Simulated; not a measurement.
Reactions of `CC(F)(F)CF`.

Isolated molecules relaxed with PBE0-D4/def2-TZVP; ΔE leaves out vibrations. CBS: MP2 limit from def2 TZ/QZ plus the TZ coupled-cluster correction, frozen cores. This one scheme is used for every species, atoms too. Functionals use def2-TZVPP. Open shells (•) are unrestricted, without spin–orbit coupling. Spin–orbit coupling would lower the free atoms: a little for C, F. One conformer a species, not always the lowest.

```
                                           reaction  B2PLYP (kJ/mol)  PBE-D4 (kJ/mol)
                  `CC(F)(F)CF` → 3 C• + 3 F• + 5 H•             4319             4498
          `CC(F)(F)CF` + `NBO` → `NBOCF` + `CC(F)F`               24               25
                        `CC(F)(F)CF` → `CC(F)C(F)F`                9                8
            `CC(F)(F)CF` + H₂O → `CC(O)(F)F` + `CF`               -9               -8
       `CC(F)(F)CF` → `FCC(F)F` + `[CH2]` (triplet)              454              469
              `CC(F)(F)CF` + H₂ → `CC(C)(F)F` + H–F             -114             -108
`CC(F)(F)CF` + `OB[SiH3]` → `FCOB[SiH3]` + `CC(F)F`               34               33
            `CC(F)(F)CF` + H–F → `FCC(F)(F)F` + CH₄                3                2
                  `CC(F)(F)CF` → `CC(F)F` + `[CH]F`              378              394
                `CC(F)(F)CF` + H₂ → `CC(F)CF` + H–F              -54              -48
```

Problem. Give the CCSD(T)/CBS values in the same order. (Estimate.)

Solution. Computed: 4364, 32, 9, 1, 466, -121, 39, 17, 382, -60 kJ/mol.

Largest T1 diagnostic: 0.018, for `[CH]F`.

Wall times of runs on species here (2 to 11 atoms): PBE-D4/def2-TZVPP single point (19 runs), 0.1 to 3.1 s each; PBE0-D4/def2-TZVPP single point (19 runs), 0.05 to 3.9 s each; PBE0-D4/def2-TZVP relaxation (19 runs), 0.15 to 61 s each; CCSD(T)/def2-TZVPP single point (19 runs), 0.1 s to 6 min each; PBE0-D4/def2-TZVP vibrational analysis (18 runs), 0.15 s to 3.2 min each. They ran on 2 to 4 threads of various AMD EPYC and Arm Neoverse processors (where recorded). Some hosts were shared, and the program was a development build.
